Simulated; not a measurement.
One composition, many first guesses: SiH3Cl, drawn as [SiH3]Cl. Multiplicity 1 throughout.

Atoms are numbered as in this geometry, which each start damages in one way:

```xyz
5

Si    -0.1309    -0.0034    -0.0072
Cl     1.8770     0.0530     0.0700
H     -0.5189    -0.9854    -1.0131
H     -0.6064     1.3280    -0.3602
H     -0.6208    -0.3922     1.3105
```
Charge 0, spin multiplicity 1.

A. positions of Si1 and Cl2 exchanged
B. bond Si1-Cl2 stretched by 1.4 A
C. all coordinates scaled by 0.88
D. bond Si1-H3 stretched by 0.5 A
E. all coordinates scaled by 1.25

Task: Which starts end as the molecule drawn (same bond graph) with PBE-D3(BJ)/def2-TZVP, restricted?

Result: B, C, D, E. The others end as: A → lost Si–H, Si–H, Si–H; formed Cl–H, Cl–H, Cl–H (bonds: 3 Cl–H, 1 Cl–Si).

|  | first stationary point | ΔE (kcal/mol) |
|---|---|---|
| A | saddle of order 2 (C3v; mode on H; against the end: Cl–H 1.55/1.56 against 1.33/1.82 Å; Cl–Si 1.99 against 2.06 Å; sorted bond angles differing by up to 9°) | 244.5 |
| B | minimum | 0.0 |
| C | minimum | 0.0 |
| D | minimum | 0.0 |
| E | minimum | 0.0 |

A symmetric start tends to keep its symmetry and may stop on a saddle point; such points were followed down their imaginary modes. ΔE is the electronic energy of the final structure above the lowest one found. Bonds are judged by distance (1.2 times the sum of covalent radii, 1.32 for bridging hydrogen, 1.5 where pieces are held stiffly; atoms across a flat four-ring of two O, N, S or halogen bridges, and doubly bridged s-block atoms, are not joined). An optimiser finds the nearest stationary point, so a lower structure may exist.
